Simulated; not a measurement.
Initial-state core-level shifts of the polonium ion Po+ when its valence configuration changes from [Hg] 6p3. Method: Dirac Kohn-Sham, PBE, spin-unpolarised, spherical densities, point nucleus; open shells are shared between the two j in proportion to 2j + 1; computed with a radial shooting solver on a logarithmic mesh with Libxc functionals. Shifts are changes of the shell-averaged eigenvalues in eV (positive: less bound).

valence                          2s       3p       4p       4d
[Xe] 4f14 5d9.5 6s2 6p3.5    -3.449   -3.384   -3.310   -3.306
[Xe] 4f14 5d9.5 6s1 6p4.5    -5.149   -5.094   -5.020   -5.014
[Xe] 4f14 5d8 6s2 6p5       -13.939  -13.639  -13.303  -13.286
[Xe] 4f13 5d10 6s2 6p4      -23.861  -26.132  -21.752  -21.094
[Xe] 4f13.5 5d10 6s2 6p3.5  -11.823  -12.953  -10.815  -10.487
[Xe] 4f14 5d9 6s2 6p4        -6.921   -6.784   -6.630   -6.622
[Xe] 4f14 5d10 6s1.5 6p3.5   -0.875   -0.880   -0.881   -0.879
[Xe] 4f13 5d10 6s1.5 6p4.5  -24.706  -26.983  -22.602  -21.943
[Xe] 4f14 5d10 6s1 6p4       -1.734   -1.745   -1.746   -1.743

Time and hardware: 10 timed runs behind this took 0.17 to 0.18 s of wall time each (median 0.17 s), on one thread (processor not recorded).
